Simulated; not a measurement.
Neutral zirconium, configuration [Kr] 4d2 5s2 (the NIST ground configuration). Calculated with a radial shooting solver on a logarithmic mesh with Libxc functionals: Dirac Kohn-Sham, PBE, spin-unpolarised, spherical densities, point nucleus; open shells are shared between the two j in proportion to 2j + 1.

Normalised radial functions P(r) = r R(r) (large component), r in bohr:

```
   r/bohr * 5s1/2, o 5p3/2 (the largest magnitude, 0.573, reaches the edge; | marks zero, & curves that meet)
 0.002685                             o*
 0.003638                             o*
 0.004931                             o *
  0.00663                             o *
 0.008985                             o *
  0.01218                             o  *
   0.0165                             |o *
  0.02237                             |o *
  0.03031                             |o*
  0.04108                             |*o
  0.05568                            *|  o
  0.07546                         *   |  o
   0.1023                        *    |  o
   0.1386                         *   | o
   0.1863                            o*
   0.2525                         o   |    *
   0.3422                        o    |       *
   0.4638                          o  |   *
   0.6286                        *    | o
    0.852                 *           |       o
    1.155                   *         |        o
    1.565                             |  &
    2.121                      o      |                  *
    2.874            o                |                          *
    3.864       o                     |                        *
    5.237        o                    |               *
    7.098               o             |      *
    9.619                      o      | *
    13.04                           o *
    17.67                            o*
```

5s1/2: eigenvalue -4.439 eV, 4 radial nodes at r = 0.0471, 0.190, 0.536, 1.47 bohr, <r> = 3.73 bohr, 90 % of the charge inside 5.55 bohr. 5p3/2 (empty): eigenvalue -1.439 eV, 3 radial nodes at r = 0.171, 0.556, 1.71 bohr, <r> = 5.21 bohr, 90 % of the charge inside 7.98 bohr.

Timing: the run behind this needed 0.15 s on one thread (processor not recorded).
